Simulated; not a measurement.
`C[SiH](F)CO` + `BC(O)[SiH2]C` → `B[SiH](C)CO` + `C[SiH2]C(O)F`  (redistribution)

Gas-phase electronic energies from the program, PBE0-D4/def2-TZVP geometries. CBS: MP2 limit from def2 TZ/QZ plus the TZ coupled-cluster correction, frozen cores. DFT in def2-TZVPP. B3LYP here is the variant with VWN-RPA as its local correlation; programs differ in this. One conformer a species, not always the lowest.

`C[SiH](F)CO`:

```xyz
12

C    -1.619   -0.509   -0.737
Si   -0.410    0.219    0.466
F    -0.313   -0.734    1.765
C     1.345    0.302   -0.198
O     2.276    0.657    0.818
H    -2.612   -0.595   -0.289
H    -1.705    0.127   -1.623
H    -1.304   -1.504   -1.063
H    -0.854    1.549    0.957
H     1.416    1.074   -0.970
H     1.624   -0.645   -0.685
H     2.156    0.058    1.559
```

`BC(O)[SiH2]C`:

Z-matrix (Å, degrees):
```
C
O 1 1.416
Si 1 1.941 2 109.2
B 1 1.517 2 116.9 3 -111.9
H 1 1.101 2 113.1 3 113.4
H 2 0.961 1 108.9 3 -57.9
C 3 1.866 1 113.3 2 -71.6
H 3 1.493 1 102.5 2 46.7
H 3 1.487 1 110.4 2 162.2
H 4 1.195 1 121.7 2 14.2
H 4 1.199 1 117.7 2 -172.1
H 7 1.092 3 111.3 1 -70.9
H 7 1.092 3 110.7 1 168.8
H 7 1.092 3 110.1 1 49.1
```

`B[SiH](C)CO`:

```xyz
14

B    -0.882    1.782   -0.091
Si   -0.535   -0.178   -0.397
C    -0.816   -1.088    1.226
C     1.256   -0.446   -0.964
O     2.170    0.180   -0.066
H    -0.007    2.600   -0.016
H    -1.994    2.196    0.063
H    -1.471   -0.706   -1.439
H    -1.809   -0.892    1.635
H    -0.716   -2.165    1.072
H    -0.070   -0.782    1.963
H     1.501   -1.512   -0.953
H     1.412   -0.106   -1.997
H     1.960    1.117   -0.036
```

`C[SiH2]C(O)F`:

Cartesian coordinates in Å:
```
C -0.954 0.534 1.363
Si -0.767 -0.555 -0.136
C 0.996 -0.352 -0.853
O 1.214 0.982 -1.130
F 1.919 -0.790 0.106
H -0.789 1.579 1.092
H -1.953 0.440 1.794
H -0.222 0.258 2.124
H -1.730 -0.198 -1.212
H -0.937 -1.995 0.195
H 1.182 -0.984 -1.732
H 2.042 1.081 -1.611
```

| level | ΔE (kcal/mol) | difference from CCSD(T)/CBS |
| --- | --- | --- |
| PBE-D4 | 54.7 | -3.4 |
| ωB97X-V | 55.1 | -3.0 |
| ωB97M-V | 58.0 | -0.1 |
| B2PLYP | 57.7 | -0.4 |
| PBE0 | 55.6 | -2.5 |
| B3LYP | 56.2 | -1.9 |
| HF/def2-TZVPP | 55.3 | -2.8 |
| SCS-MP2/def2-TZVPP | 58.5 | 0.4 |
| CCSD/def2-TZVPP | 56.8 | -1.3 |
| CCSD/CBS(def2) | 58.0 | -0.1 |
| CCSD(T)/CBS | 58.1 | 0 |

Largest T1 diagnostic among the species: 0.012.

In def2-TZVPP, CCSD(T) changes the Hartree–Fock value by +1.7 kcal/mol (the triples alone add +0.1 kcal/mol) and MP2 changes it by +5.3 kcal/mol. From PBE to PBE0 (25 % exact exchange), in def2-TZVPP and without D4, ΔE moves by +1.1 kcal/mol.

CCSD(T)/CBS has its own doubt, a few kJ/mol and more with outer-core shells, so smaller differences from it don't rank the levels.

Wall-clock times of runs on species here (12 to 14 atoms): PBE-D4/def2-TZVPP single point (4 runs), 2.2 to 3.3 s each; PBE0-D4/def2-TZVPP single point (4 runs), 2.5 to 3.9 s each; wB97X-V/def2-TZVPP single point (4 runs), 6 to 11 s each; wB97M-V/def2-TZVPP single point (4 runs), 9 to 15 s each; PBE0-D4/def2-TZVP vibrational analysis, 2.5 min; CCSD(T)/def2-TZVPP single point (4 runs), 2.8 to 5.1 min each. They ran on 4 threads of AMD EPYC 9B14 or Arm Neoverse V1. The hosts were shared, and the program was a development build.
